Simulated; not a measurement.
The dubnium ion Db4+, configuration [Rn] 5f14 6d1.

Method: scalar-relativistic Kohn-Sham, PBEsol, spin-polarised, spherical densities, finite nucleus; open shells are filled with parallel spins first (spin-orbit coupling, left out, can overturn this in heavy ions); Fermi nuclear charge, rms radius 5.96 fm (estimated from 0.836 A^(1/3) + 0.57 fm); computed with a radial shooting solver on a logarithmic mesh with Libxc functionals.

Energy parts (hartree):
| part | energy |
|---|---|
| total | -39436.3572 |
| kinetic | 49628.3648 |
| electron-nucleus | -102671.1888 |
| Hartree | 14199.8360 |
| exchange-correlation | -593.3692 |

Orbitals (lengths in bohr, moments of r in powers of bohr; r(max) is where P^2 peaks):
orbital  occ.  eigenvalue (hartree)       <r^4>    r(max)   <1/r>
1s down     1             -5939.382   9.324e-08  0.006216   159.6
1s up       1             -5939.382   9.324e-08  0.006216   159.6
2s up       1             -1173.393  0.00001186   0.03881   37.72
2s down     1             -1173.392  0.00001186   0.03881   37.72
2p up       3             -920.1937  0.00001276   0.03477   28.72
2p down     3             -920.1928  0.00001276   0.03477   28.72
3s up       1             -309.4907   0.0004183    0.1112   13.66
3s down     1             -309.4905   0.0004183    0.1112   13.66
3p up       3             -241.1904   0.0005658    0.1176   11.19
3p down     3             -241.1901   0.0005658    0.1176   11.19
3d up       5             -193.7870   0.0004479   0.09689   10.19
3d down     5             -193.7865   0.0004479   0.09689   10.19
4s up       1             -85.90963    0.007952    0.2464   5.989
4s down     1             -85.90895    0.007952    0.2464   5.989
4p up       3             -63.73460     0.01205    0.2703   5.038
4p down     3             -63.73396     0.01205    0.2704   5.038
4d up       5             -45.67214     0.01470    0.2728   4.531
4d down     5             -45.67138     0.01470    0.2728   4.531
4f up       7             -28.00380     0.01414    0.2315   4.186
4f down     7             -28.00312     0.01414    0.2315   4.186
5s up       1             -21.70556      0.1227    0.4961   2.805
5s down     1             -21.70396      0.1227    0.4961   2.805
5p up       3             -14.47166      0.2152    0.5604   2.347
5p down     3             -14.47035      0.2152    0.5604   2.347
5d up       5              -8.12328      0.3973    0.6209   1.983
5d down     5              -8.12196      0.3968    0.6209   1.983
6s up       1              -4.54822       2.653     1.021   1.210
6s down     1              -4.53765       2.625     1.020   1.213
6p up       3              -2.80405       6.701     1.244  0.9353
6p down     3              -2.78207       6.600     1.241  0.9398
5f up       7              -2.32750       1.665    0.7218   1.470
5f down     7              -2.32195       1.629    0.7216   1.474
6d up       1              -1.41615       28.08     1.676  0.6461
7s up       0              -1.39821       66.61     2.312  0.5101
6d down     0              -1.38210       27.95     1.666  0.6485
7s down     0              -1.36379       66.72     2.319  0.5086
7p up       0              -1.00453       166.4     2.948  0.4030

The highest occupied level is 6d up at -38.535 eV. Summed over all electrons, <r^2> = 44.42 bohr^2, which gives a Langevin (diamagnetic) susceptibility term of -35.2 x 10^-6 cm^3/mol. The spin density at the nucleus is -34.27 e/bohr^3 (1s -0.11, 2s -1.42, 3s 0.52, 4s 0.65, 5s 0.50, 6s -34.41). Spin moment in Bohr magnetons: 1. The density falls to 0.001 e/bohr^3 at r = 3.25 bohr. The electron density at the nucleus is 2.133e+07 e/bohr^3 (large components only).

Timing: the run behind this took 0.36 s on one thread (processor not recorded).
